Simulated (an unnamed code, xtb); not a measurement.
# Two structures of C2HAlNaO

Structure a: a doublet given by its coordinates. Structure b: a doublet given by its coordinates. Both are isolated molecules in the gas phase, relaxed with B3LYP/6-31G*.

a (Å):

```
atom    x (Å)    y (Å)    z (Å)
   C   0.0585  -0.6994  -1.6634
   C   0.4498  -0.4623  -0.4124
  Al   2.1374   0.1196  -1.3219
  Na  -0.7503  -1.1589  -3.8031
   O   0.9590  -0.4282  -2.7069
   H  -0.0892  -0.6038   0.5133
```

Close contacts (Å): C1–C2 1.33, C1–Na4 2.33, C1–O5 1.40, C2–Al3 2.00, Al3–O5 1.90, Na4–O5 2.16, C2–H6 1.08.

b (Å):

```
atom    x (Å)    y (Å)    z (Å)
   C  -0.1694   0.0526  -0.6057
   C   0.8998  -0.2362  -1.1401
  Al   2.0613  -1.6224  -3.4088
  Na  -1.0708  -1.2804  -2.6378
   O   1.8969  -0.6201  -1.8192
   H  -0.8214   0.4830   0.1212
```

Close contacts (Å): C1–C2 1.23, C1–Na4 2.59, C2–Na4 2.69, C2–O5 1.27, Al3–Na4 3.24, Al3–O5 1.89, C1–H6 1.07.

Energies in hartree; the thermal terms are from B3LYP/6-31G* harmonic frequencies (ideal gas, rigid rotor, one conformer each, 298.15 K, 1 atm) and include the zero-point energy:

|  | a | b |
| --- | --- | --- |
| E, CCSD(T)/def2-SVP | −555.180827 | −555.182034 |
| E, MP2/def2-SVP | −555.137982 | −555.140058 |
| E, MP2/def2-TZVPP | −555.742226 | −555.740585 |
| zero-point energy | 0.022067 | 0.022263 |
| H(298 K) − E | 0.029039 | 0.030009 |
| G(298 K) − E | −0.008793 | −0.009908 |

**Question.** Correct the CCSD(T) difference for the basis set by the MP2 change, then work out ΔE, ΔE₀, ΔH and ΔG for a → b in kJ/mol (1 Eh = 2625.50 kJ/mol) and the equilibrium ratio [b]/[a].

**Answer.** 1. Differences b − a: CCSD(T) −0.001207, MP2 in the small set −0.002076, MP2 in the large set +0.001641 Eh.
2. ΔE = −0.001207 + (+0.001641 − (−0.002076)) = +0.002510 Eh = +6.59 kJ/mol.
3. ΔE₀ = ΔE + ΔZPE = +0.002510 + (+0.000196) Eh = +7.10 kJ/mol.
4. ΔH = ΔE + (+0.000970) Eh = +9.14 kJ/mol.
5. ΔG = ΔE + (−0.001115) Eh = +3.66 kJ/mol, so ΔS = (ΔH − ΔG)/T = +18.4 J/(mol K).
6. kT = 0.9442 mEh, so K = [b]/[a] = exp(−ΔG/kT) = exp(−1.48) ≈ 0.23.

The two are too close for this level to say which is favoured. An error of 4 kJ/mol in ΔG would change K by a factor of 5. B3LYP/6-31G*, HF/def2-SVP, MP2/def2-SVP, CCSD(T)/def2-SVP gave ΔE the other sign. Mirror images and further conformers aren't counted.

Other levels gave ΔE = −7.3 (B3LYP/6-31G*); −49.5 (HF/def2-SVP); −5.4 (MP2/def2-SVP); −3.2 (CCSD(T)/def2-SVP) kJ/mol. Open shells are spin-unrestricted. The correlated steps freeze 9 core orbitals; the last core shell of Na is correlated, in a basis made for valence electrons. Programs: unnamed code.

The unnamed code was a development build.
